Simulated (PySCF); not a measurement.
Order these species by their calculated properties.

Species are written as SMILES; each is one conformer at its optimised geometry, gas phase, non-relativistic unless stated; the electronic structure was computed with PySCF and density fitting.

The conformers computed, where there is a choice (atom-mapped SMILES and torsion angles):
- `[CH3:1][n:2]1[cH:3][cH:4][c:5]([CH2:6][C:7]([F:8])([F:9])[F:10])[cH:11]1`: C4–C5–C6–C7 -88°, C5–C6–C7–F8 62°
- `[CH3:1][CH2:2][Si:3]1([O:4][CH3:5])[CH2:6][S:7][CH2:8]1`: C1–C2–Si3–O4 -169°, C2–Si3–O4–C5 -37°
- `[CH2:1]=[CH:2][O:3][C:4](=[CH2:5])[CH:6]([F:7])[F:8]`: C1–C2–O3–C4 -16°, C2–O3–C4–C5 133°, O3–C4–C6–F7 121°
- `[CH3:1][C@:2]([SiH3:3])([CH2:4][F:5])[C:6](=[S:7])[CH2:8][F:9]`: C1–C2–C4–F5 -68°, C1–C2–C6–S7 -25°, C2–C6–C8–F9 41°
- `[CH3:1][O:2][c:3]1[cH:4][cH:5][cH:6][cH:7][c:8]1[O:9][CH3:10]`: C1–O2–C3–C4 0°, C7–C8–O9–C10 0°
- `[CH3:1][C:2](=[O:3])[O:4][C@@H:5]1[C@H:6]2[CH2:7][C@@H:8]3[C@H:9]2[C@H:10]13`: C1–C2–O4–C5 180°, C2–O4–C5–C6 -81°
- `[CH2:1]=[CH:2]/[CH:3]=[C:4]1\[CH:5]=[C:6]([C:7]([F:8])([F:9])[F:10])[C:11]1=[CH2:12]`: C1–C2–C3–C4 180°, C5–C6–C7–F8 1°
- `[CH2:1]=[C:2]([F:3])/[CH:4]=[C:5]1/[C:6](=[CH2:7])[C:8]([F:9])=[C:10]1[CH2:11][F:12]`: C1–C2–C4–C5 180°, C8–C10–C11–F12 0°
- `[CH2:1][CH2:2][N:3]([CH3:4])[SiH2:5][SiH3:6]`: C1–C2–N3–C4 70°, C2–N3–Si5–Si6 78°

The conformers of `CC(=S)CCC[SiH2]O` aren't listed.

(1) Rank by dipole moment, lowest first (PBE0/pcSseg-1 at GFN2-xTB geometries).
A. `C=COC(=C)C(F)F`
B. `c1(cn(cc1)C)CC(F)(F)F`
C. `C[C@]([SiH3])(CF)C(=S)CF`
D. `CC[Si]1(OC)CSC1`

(2) Rank by HOMO–LUMO gap, lowest first (PBE0/pcSseg-1 at GFN2-xTB geometries).
A. `CC(=O)O[C@@H]1[C@H]2C[C@@H]3[C@H]2[C@@H]31`
B. `COc1ccccc1OC`
C. `C=COC(=C)C(F)F`
D. `C[C@]([SiH3])(CF)C(=S)CF`
E. `C=C/C=C1\C=C(C(F)(F)F)C1=C`
F. `CC(=S)CCC[SiH2]O`

(3) Give the two extremes of that set in kcal/mol.

(4) Rank by HOMO energy, highest first (PBE0/pcSseg-1 at GFN2-xTB geometries).
A. `C(C)(=S)CCC[SiH2]O`
B. `C=C/C=C1\C=C(C(F)(F)F)C1=C`
C. `CC(=O)O[C@@H]1[C@H]2C[C@@H]3[C@H]2[C@@H]31`
D. `COC1=CC=CC=C1OC`
E. `C=C(F)/C=C1/C(=C)C(F)=C1CF`
F. `O([Si]1(CSC1)CC)C`

(5) By how much do the two ends of that ranking differ?

(6) Rank by smallest rotational constant, highest first (GFN2-xTB).
A. `C[C@]([SiH3])(CF)C(=S)CF`
B. `CN1C=CC(CC(F)(F)F)=C1`
C. `C=COC(=C)C(F)F`
D. `[CH2]CN(C)[SiH2][SiH3]` [radical]
E. `C=C(F)/C=C1/C(=C)C(F)=C1CF`
F. `c1cccc(OC)c1OC`
G. `CC[Si]1(OC)CSC1`

(7) By how much do the two ends of that ranking differ?

Answers

(1) A (1.59 D), C (1.95 D), D (3.66 D), B (4.00 D).

(2) D (4.22 eV), F (4.40 eV), E (4.80 eV), B (6.16 eV), C (6.60 eV), A (7.86 eV).

(3) `C[C@]([SiH3])(CF)C(=S)CF`: 97 kcal/mol; `CC(=O)O[C@@H]1[C@H]2C[C@@H]3[C@H]2[C@@H]31`: 181 kcal/mol.

(4) D (-5.94 eV), F (-6.05 eV), A (-6.18 eV), E (-6.60 eV), B (-6.78 eV), C (-7.39 eV).

(5) By 1.45 eV, between `COc1ccccc1OC` and `CC(=O)O[C@@H]1[C@H]2C[C@@H]3[C@H]2[C@@H]31`.

(6) C (1.312 GHz), D (1.238 GHz), A (0.943 GHz), G (0.828 GHz), F (0.755 GHz), B (0.559 GHz), E (0.440 GHz).

(7) By 0.872 GHz, between `C=COC(=C)C(F)F` and `C=C(F)/C=C1/C(=C)C(F)=C1CF`.

Run times: 10 timed runs behind this (inputs of 14 to 20 atoms) took 14 s to 3 min of wall time each (median 61 s), on one thread of various Arm Neoverse and Intel Xeon processors (where recorded). Some hosts were shared with other jobs, which can slow a run.
